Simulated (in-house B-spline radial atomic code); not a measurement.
Inner levels of berkelium as electrons are removed. A shift is the extra binding of the orbital against the neutral atom ([Rn] 5f9 7s2). The density at the nucleus is averaged over the nuclear charge. Computed with a radial B-spline atomic code at the basis-set limit: Dirac-Hartree-Fock, average of the configuration, finite nuclei.

```csv
ion,configuration,shift of 3d3/2 (eV),shift of 2s1/2 (eV),shift of 1s1/2 (eV),radius of 3d3/2 (bohr),radius of 2s1/2 (bohr),radius of 1s1/2 (bohr),Σ<r²> (bohr²),change of density at nucleus (bohr⁻³)
Bk16+,[Xe] 4f14 5d10 5f1 6s2,316.37,315.67,315.03,0.12616,0.052008,0.012602,17.964,2719.77
Bk17+,[Xe] 4f14 5d10 6s2,347.76,346.72,345.57,0.12616,0.052009,0.012602,16.865,3145.19
Bk18+,[Xe] 4f14 5d10 6s1,373.96,373.19,372.82,0.12615,0.052009,0.012602,15.373,-64.99
Bk19+,[Xe] 4f14 5d10,400.65,400.17,400.63,0.12615,0.052009,0.012602,13.933,-3445
Bk20+,[Xe] 4f14 5d9,438.13,438.69,439.2,0.12614,0.052008,0.012602,13.174,-3043.81
Bk21+,[Xe] 4f14 5d8,476.34,478.01,478.58,0.12613,0.052007,0.012602,12.441,-2626.04
```

Run times: 7 timed runs behind this took 0.79 to 2.5 s of wall time each (median 1.6 s), on one thread (processor not recorded).
